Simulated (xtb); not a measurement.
xtb was given this input for ethyl acrylate, with four unpaired electrons (a quintet). This is a highly excited state, not the molecule's singlet ground state, and the geometry wasn't relaxed in it:
```
$ xtb mol.xyz --gfn 0 --chrg 0 --uhf 4 --json

# file mol.xyz
15

C     -2.78272913     0.26722847    -0.79449164
C     -1.60311339    -0.32562220    -0.90234636
C     -0.51433510    -0.04461386     0.05961494
O     -0.58772464     0.71526207     0.99324389
O      0.57615194    -0.76435465    -0.24016661
C      1.71966241    -0.58905099     0.59487150
C      2.53495758     0.62584856     0.17456146
H     -2.96404677     0.96781557     0.00465020
H     -3.58896619     0.07856991    -1.48228869
H     -1.36503831    -1.03463940    -1.68052355
H      1.38674536    -0.47916667     1.63247568
H      2.29716929    -1.50924135     0.48353466
H      2.82638986     0.54068823    -0.86965039
H      1.94573253     1.53026086     0.30492896
H      3.42794140     0.69571350     0.78899554
```

**Question.** What is the computed partial charges in atom order (GFN0-xTB (xtb))?

**Answer.** C1 -0.31, C2 -0.16, C3 0.65, O4 -0.61, O5 -0.46, C6 0.16, C7 -0.43, H8 0.20, H9 0.16, H10 0.14, H11 0.10, H12 0.06, H13 0.16, H14 0.19, H15 0.14. GFN0-xTB takes these charges from an electronegativity-equilibration model, which sees the geometry and total charge but not the spin state.

**Question.** What is the computed total energy (GFN0-xTB)?

**Answer.** -21.1906 Eh, for the quintet
